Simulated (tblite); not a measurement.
Compound: C3H10NOSi2 (doublet state).
Numbering: `[CH2:1][C@@H:2]1[CH2:3][Si@H:4]([NH:5][SiH3:6])[O:7]1` (hydrogens: H8, H9 on C1; H10 on C2; H11, H12 on C3; H13 on Si4; H14 on N5; H15, H16, H17 on Si6)

Computed with GFN2-xTB (tblite), gas phase: L-BFGS steps from a force-field or distance-geometry start until the largest atomic force falls under 0.01 eV/Å.

Step 46: E = -597.3832 eV
```
atom  x, y, z in Å  |  force x, y, z in eV/Å
C1     -2.0707    1.1320    0.8440   -0.085   0.020  -0.015
C2     -1.7743    0.1038   -0.1387    0.035   0.044  -0.013
C3     -1.3468   -1.2555    0.4976   -0.021   0.027  -0.001
Si4     0.2713   -0.9457   -0.4543    0.021   0.003  -0.007
N5      1.6935   -0.5636    0.4384    0.025   0.005   0.005
Si6     2.6422    0.8974    0.4246    0.004   0.010  -0.021
O7     -0.5717    0.3984   -0.8876   -0.053  -0.015   0.029
H8     -1.2612    1.5934    1.3731    0.011   0.012   0.000
H9     -3.0839    1.3885    1.0893    0.062  -0.028  -0.007
H10    -2.5962   -0.0308   -0.8502    0.059  -0.010   0.028
H11    -1.3223   -1.2209    1.5817    0.007   0.029   0.020
H12    -1.9833   -2.0749    0.1845    0.017  -0.045  -0.011
H13     0.5159   -1.8447   -1.5800    0.002  -0.010  -0.020
H14     2.1731   -1.3641    0.8168   -0.027  -0.010   0.001
H15     1.8071    1.9717   -0.0901    0.002  -0.006   0.017
H16     3.8295    0.6904   -0.4195   -0.030   0.005   0.007
H17     3.0707    1.1367    1.8099   -0.028  -0.030  -0.012
```

Step 47: E = -597.3841 eV
```
atom  x, y, z in Å  |  force x, y, z in eV/Å
C1     -2.0704    1.1355    0.8387   -0.075   0.027   0.003
C2     -1.7714    0.1058   -0.1416    0.012   0.060   0.022
C3     -1.3487   -1.2520    0.5003   -0.007  -0.009   0.001
Si4     0.2711   -0.9474   -0.4510    0.020   0.000  -0.016
N5      1.6959   -0.5660    0.4367    0.020   0.004   0.007
Si6     2.6417    0.8966    0.4246    0.010   0.016  -0.010
O7     -0.5695    0.3971   -0.8876   -0.015  -0.007   0.009
H8     -1.2634    1.6058    1.3642    0.008   0.005  -0.010
H9     -3.0846    1.3700    1.0993    0.046  -0.017  -0.005
H10    -2.5920   -0.0281   -0.8539    0.038  -0.025   0.017
H11    -1.3284   -1.2190    1.5849    0.013   0.048   0.005
H12    -1.9835   -2.0722    0.1864    0.007  -0.047  -0.019
H13     0.5154   -1.8468   -1.5767   -0.003  -0.013  -0.016
H14     2.1762   -1.3673    0.8123   -0.020  -0.008   0.004
H15     1.8082    1.9744   -0.0847   -0.007  -0.007   0.016
H16     3.8268    0.6954   -0.4235   -0.024   0.000   0.007
H17     3.0696    1.1302    1.8112   -0.022  -0.028  -0.015
```

Task: Estimate the geometry and energy of step 48. (The exact step hangs on the optimiser's Hessian estimate; all steps are aligned on step 47, rigid shifts and turns removed.)

Result: E = -597.3848 eV, largest force 0.094 eV/Å
```
atom  x, y, z in Å  |  force x, y, z in eV/Å
C1     -2.0705    1.1403    0.8322   -0.090   0.021   0.015
C2     -1.7678    0.1098   -0.1456   -0.011   0.038   0.039
C3     -1.3507   -1.2475    0.5018    0.012  -0.030   0.003
Si4     0.2715   -0.9494   -0.4494    0.008  -0.001  -0.017
N5      1.6986   -0.5680    0.4342    0.006   0.003   0.002
Si6     2.6416    0.8964    0.4249    0.006   0.014   0.000
O7     -0.5663    0.3961   -0.8888    0.025   0.004  -0.009
H8     -1.2664    1.6153    1.3567    0.023   0.019  -0.004
H9     -3.0855    1.3476    1.1120    0.045  -0.008  -0.007
H10    -2.5868   -0.0251   -0.8586    0.016  -0.032   0.001
H11    -1.3323   -1.2123    1.5867    0.016   0.054  -0.005
H12    -1.9852   -2.0692    0.1901    0.005  -0.032  -0.023
H13     0.5137   -1.8529   -1.5730   -0.007  -0.006  -0.007
H14     2.1780   -1.3701    0.8087   -0.009  -0.009   0.008
H15     1.8082    1.9768   -0.0780   -0.015  -0.005   0.013
H16     3.8238    0.7007   -0.4271   -0.013  -0.003   0.004
H17     3.0691    1.1235    1.8126   -0.016  -0.026  -0.015
```

The energy changes by -0.0007 eV. The first-order estimate −F·Δx gives -0.0010 eV and the mean of the old and new forces, exact on a quadratic surface, -0.0007 eV. The step makes an angle of 80° with the force vector and moves no atom by more than 0.026 Å.

The cost below is that of the whole relaxation. On an Arm Neoverse V1 with one thread, no GPU, shared host, this took 1.6 s.
